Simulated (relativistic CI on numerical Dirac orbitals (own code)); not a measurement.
# Energy levels of Rn34+

Method of calculation: Dirac-Coulomb-Breit CI, KLI orbitals optimised for each configuration, model QED, unscaled Slater integrals (own radial code, finite nucleus).

Configuration list (outside the closed core [Ar] 3d10): 4s²4p⁶4d¹⁰4f⁶, 4s²4p⁶4d⁹4f⁷, 4s²4p⁶4d¹⁰4f⁵5s, 4s²4p⁶4d¹⁰4f⁵5p, 4s²4p⁶4d¹⁰4f⁴5s², 4s²4p⁵4d¹⁰4f⁷, 4s²4p⁶4d¹⁰4f⁴5s5p, 4s²4p⁶4d¹⁰4f⁵6p, 4p⁶4d¹⁰4f⁸. Levels of other configurations are missing.

The lowest level is 4s²4p⁶4d¹⁰4f⁶ ⁵D0, with 44 % of that term; Hund's rules for 4s²4p⁶4d¹⁰4f⁶ give ⁷F with J = 0, of which the calculation keeps J, while another term leads.

```tsv
No.	Configuration	Term	J	E (eV)	%	Next component (%)	Lifetime (s)
1	4s²4p⁶4d¹⁰4f⁶	⁵D	0	0.0000	44	32 ³P	
2	4s²4p⁶4d¹⁰4f⁶	⁵D	1	4.9478	46	43 ⁷F	3.12e-04
3	4s²4p⁶4d¹⁰4f⁶	⁷F	2	8.4015	60	28 ⁵D	6.51e-04
4	4s²4p⁶4d¹⁰4f⁶	⁷F	3	10.6713	62	13 ⁵D	2.16e-03
5	4s²4p⁶4d¹⁰4f⁶	⁵G	6	11.7521	23	18 ³H	
6	4s²4p⁶4d¹⁰4f⁶	⁷F	4	12.2651	58	14 ⁵G	6.98e-03
7	4s²4p⁶4d¹⁰4f⁶	⁷F	0	12.8353	61	28 ³P	5.81e-05
8	4s²4p⁶4d¹⁰4f⁶	⁷F	5	13.1224	46	23 ⁵G	2.25e-02
9	4s²4p⁶4d¹⁰4f⁶	⁷F	6	16.1106	29	25 ⁵L	3.77e-04
10	4s²4p⁶4d¹⁰4f⁶	⁷F	1	16.8997	40	25 ⁵D	8.52e-05
11	4s²4p⁶4d¹⁰4f⁶	³F	2	17.1332	31	19 ⁵G	1.06e-04
12	4s²4p⁶4d¹⁰4f⁶	³G	3	18.1366	26	20 ⁵H	1.54e-04
13	4s²4p⁶4d¹⁰4f⁶	⁵L	7	19.2954	42	24 ³K	3.06e-04
14	4s²4p⁶4d¹⁰4f⁶	³H	4	19.3402	21	20 ⁷F	1.93e-04
15	4s²4p⁶4d¹⁰4f⁶	⁷F	5	19.3707	22	22 ³I	1.85e-04
16	4s²4p⁶4d¹⁰4f⁶	⁵D	2	19.9749	46	19 ⁵F	1.53e-04
17	4s²4p⁶4d¹⁰4f⁶	³M	10	21.3529	34	26 ⁵L	
18	4s²4p⁶4d¹⁰4f⁶	⁵L	8	21.4903	41	18 ³K	6.06e-03
19	4s²4p⁶4d¹⁰4f⁶	⁵D	3	21.6715	24	21 ⁵G	8.82e-04
20	4s²4p⁶4d¹⁰4f⁶	⁵L	6	21.7043	24	21 ⁷F	2.13e-04
21	4s²4p⁶4d¹⁰4f⁶	⁵G	5	21.7293	16	15 ³H	2.49e-04
22	4s²4p⁶4d¹⁰4f⁶	⁵H	4	21.9439	27	25 ⁵G	6.09e-04
23	4s²4p⁶4d¹⁰4f⁶	⁵G	2	22.7128	35	16 ³P	9.97e-05
24	4s²4p⁶4d¹⁰4f⁶	⁵L	9	22.8758	45	24 ³M	1.42e-02
25	4s²4p⁶4d¹⁰4f⁶	⁵H	4	23.8035	25	17 ³G	5.26e-04
26	4s²4p⁶4d¹⁰4f⁶	⁵D	3	23.8709	23	21 ⁵G	8.21e-05
27	4s²4p⁶4d¹⁰4f⁶	⁵H	7	24.1642	25	24 ⁵I	4.42e-04
28	4s²4p⁶4d¹⁰4f⁶	⁵I	5	24.2474	27	20 ³H	3.60e-04
29	4s²4p⁶4d¹⁰4f⁶	⁵K	6	24.2796	26	20 ³H	1.87e-04
30	4s²4p⁶4d¹⁰4f⁶	⁵D	0	24.3129	65	14 ¹S	7.55e-05
```

Energies count from the lowest computed level; lifetimes are radiative, by E1, M1, E2, M2 decay to levels of this space only; some are left blank where a channel outside the calculation adds to the decay or the decay crosses a small, uncertain gap.

The mean weight of the leading LS term, summed over parents, in these 30 levels is 37 %, and that of the leading jj configuration (from the same eigenvectors) 64 %, so jj coupling describes them better and the LS labels are nominal.

At this charge energies of transitions that change n are usually good to better than 1 %, and those within a shell (Δn = 0) to a few per cent. Terms inside the open d or f shell come out 10 to 20 % too wide with unscaled integrals.

LS names give the leading component of a level, which can be under half, so a name can repeat, a term be missing and a line seem to break the LS rules.

The calculation behind this took 13 s of wall time on one thread (processor not recorded).
